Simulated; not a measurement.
Results of a calculation; reference values are marked as such.
Species: the gold ion Au2+. Configuration: [Xe] 4f14 5d9.

Code: a radial shooting solver on a logarithmic mesh with Libxc functionals. Model: scalar-relativistic Kohn-Sham, HCTH/407, spin-polarised, spherical densities, finite nucleus; open shells are filled with parallel spins first (spin-orbit coupling, left out, can overturn this in heavy ions); Fermi nuclear charge, rms radius 5.4371 fm.

Energy parts (Ry):
total: -38034.7564
kinetic: 42524.2555
electron-nucleus: -94488.8934
Hartree: 14675.6884
exchange-correlation: -745.8069

Orbitals (lengths in bohr, moments of r in powers of bohr; r(90%) holds 90 % of the orbital's charge):
| orbital | occ. | eigenvalue (Ry) | <1/r> | <r^2> | r(90%) |
|---|---|---|---|---|---|
| 1s up | 1 | -5934.494 | 95.66 | 0.0003936 | 0.0308 |
| 1s down | 1 | -5934.494 | 95.66 | 0.0003936 | 0.0308 |
| 2s up | 1 | -1049.351 | 22.44 | 0.005998 | 0.111 |
| 2s down | 1 | -1049.345 | 22.44 | 0.005997 | 0.111 |
| 2p up | 3 | -908.1122 | 19.97 | 0.005045 | 0.105 |
| 2p down | 3 | -908.1072 | 19.97 | 0.005045 | 0.105 |
| 3s up | 1 | -249.0772 | 8.322 | 0.03866 | 0.270 |
| 3s down | 1 | -249.0743 | 8.322 | 0.03866 | 0.270 |
| 3p up | 3 | -208.0717 | 7.595 | 0.03971 | 0.277 |
| 3p down | 3 | -208.0686 | 7.595 | 0.03971 | 0.277 |
| 3d up | 5 | -164.1840 | 7.151 | 0.03287 | 0.260 |
| 3d down | 5 | -164.1794 | 7.151 | 0.03287 | 0.260 |
| 4s up | 1 | -55.38448 | 3.569 | 0.1868 | 0.583 |
| 4s down | 1 | -55.37903 | 3.569 | 0.1868 | 0.583 |
| 4p up | 3 | -41.91855 | 3.224 | 0.2133 | 0.628 |
| 4p down | 3 | -41.91357 | 3.224 | 0.2132 | 0.628 |
| 4d up | 5 | -25.72416 | 2.892 | 0.2420 | 0.683 |
| 4d down | 5 | -25.71835 | 2.892 | 0.2419 | 0.682 |
| 5s up | 1 | -9.62928 | 1.463 | 0.9606 | 1.32 |
| 5s down | 1 | -9.58682 | 1.466 | 0.9581 | 1.32 |
| 4f up | 7 | -7.71186 | 2.470 | 0.2990 | 0.798 |
| 4f down | 7 | -7.70306 | 2.471 | 0.2983 | 0.797 |
| 5p up | 3 | -6.05218 | 1.243 | 1.285 | 1.55 |
| 5p down | 3 | -5.99920 | 1.246 | 1.282 | 1.54 |
| 5d up | 5 | -2.06678 | 0.8828 | 2.559 | 2.26 |
| 5d down | 4 | -2.00829 | 0.8803 | 2.595 | 2.29 |

The highest occupied level is 5d down at -27.324 eV. For comparison, the ionisation energy in NIST's Atomic Spectra Database is 30 eV (theoretical). In exact Kohn-Sham theory the highest level is minus the ionisation energy, but local and semilocal functionals leave it too shallow, through self-interaction and a potential that decays too fast; potentials with the right tail come closer. Spin moment in Bohr magnetons: 1. The density falls to 0.001 e/bohr^3 at r = 3.49 bohr. The spin density at the nucleus is -7.015 e/bohr^3 (1s -0.110, 2s -0.703, 3s -0.056, 4s 0.911, 5s -7.057).

Time and hardware: the calculation behind this took 0.33 s (wall time) on one thread (processor not recorded).
